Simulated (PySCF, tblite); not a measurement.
Compound: C₄H₅F₃SSi.
Cartesian coordinates in Å at the GFN2-xTB level; atoms count from 1:
```
atom  x, y, z in Å
F1    -1.4680    0.7233    1.6390
C2    -2.1600    0.6974    0.5016
F3    -3.0602    1.6783    0.4843
C4    -1.9581   -0.1617   -0.4981
F5    -2.7807   -0.0934   -1.5576
S6    -0.7578   -1.4348   -0.6075
C7     0.6071   -0.7598    0.3532
C8     1.9834   -0.9184   -0.3047
Si9    1.4506    0.8778   -0.1281
H10    0.5403   -1.0802    1.3850
H11    1.9735   -1.3729   -1.2861
H12    2.7497   -1.3544    0.3213
H13    0.9286    1.5394   -1.3076
H14    1.9511    1.6589    0.9832
```

Method: CAM-B3LYP/def2-SVPD in PySCF (dipole) on a GFN2-xTB geometry, gas phase.

Take the most abundant isotopes and a rigid rotor. The values belong to one conformer with, in the numbering `[F:1][C:2]([F:3])=[C:4]([F:5])[S:6][C@H:7]1[CH2:8][SiH2:9]1`, C2–C4–S6–C7 -31°, C4–S6–C7–C8 -135°.

Question: Give the principal moments of inertia and the rotational constants in MHz.

Answer: Ia = 292.89, Ib = 603.18, Ic = 747.20 u·Å²; 505379 MHz·u·Å²/I gives A = 1726, B = 837.9, C = 676.4 MHz.

Question: Classify the top.

Answer: An asymmetric top: κ = (2 × 837.9 − 1726 − 676.4)/(1726 − 676.4) = -0.69.

Question: What does the inertial defect say?

Answer: Not planar: Δ = Ic − Ia − Ib = -148.87 u·Å². For a rigid frame Δ = −2 Σ m c², so Σ m c² = 74.43 u·Å² lies off the ab plane: 8.09 from hydrogen and 66.34 from heavier atoms. The atom farthest from that plane is 2.07 Å away.

Question: Give the other two planar moments, Paa and Pbb, and the rms extents of the mass along the axes.

Answer: Paa = Σ m a² = (Ib + Ic − Ia)/2 = 528.74 and Pbb = Σ m b² = (Ia + Ic − Ib)/2 = 218.45 u·Å². With the mass M = 169.98 u, the rms extents √(P/M) along a, b and c are 1.76, 1.13, 0.66 Å.

Question: Predict some low-J microwave lines.

Answer: The dipole components are |μa| = 2.75 D, |μb| = 1.19 D, |μc| = 0.01 D. Intensities carry the squares of the components, which stand as 1.00 : 0.19 : 0.00 (a : b : c). Some lines, for components of 0.1 D or more:

| type | branch | J(Ka,Kc) | MHz | lower level (cm⁻¹) |
| --- | --- | --- | --- | --- |
| a | Q | 2(1,1) ← 2(1,2) | 484 | 0.176 |
| b | Q | 1(1,0) ← 1(0,1) | 1049 | 0.051 |
| b | Q | 2(1,1) ← 2(0,2) | 1231 | 0.151 |
| a | R | 1(0,1) ← 0(0,0) | 1514 | 0.000 |
| b | R | 2(0,2) ← 1(1,1) | 2121 | 0.080 |
| b | R | 1(1,1) ← 0(0,0) | 2402 | 0.000 |
| b | Q | 2(2,0) ← 2(1,1) | 2683 | 0.192 |
| a | R | 2(1,2) ← 1(1,1) | 2867 | 0.080 |
| a | R | 2(0,2) ← 1(0,1) | 3008 | 0.051 |
| b | Q | 2(2,1) ← 2(1,2) | 3147 | 0.176 |
| a | R | 2(1,1) ← 1(1,0) | 3190 | 0.086 |
| b | R | 2(1,2) ← 1(0,1) | 3755 | 0.051 |
| b | R | 2(2,1) ← 1(1,0) | 5853 | 0.086 |
| b | R | 2(2,0) ← 1(1,1) | 6034 | 0.080 |

Question: Estimate the classical rotational partition function at 50 K, 100 K and 500 K.

Answer: Point group C1, symmetry number σ = 1; q = (√π/σ)·√((kT/h)³/(ABC)), k/h = 20836.6 MHz/K: 60300 at 50 K, 170000 at 100 K, 1910000 at 500 K.

Its GFN2-xTB frequencies are all real (lowest 34 cm⁻¹). These are rigid-rotor constants of the computed structure; measured ground-state constants (B0) also hold zero-point vibration.

Wall times with 14 atoms in the input: TDDFT CAM-B3LYP/def2-SVPD in PySCF, 2.2 min, on one thread of Arm Neoverse N1. The hosts were shared with other jobs.
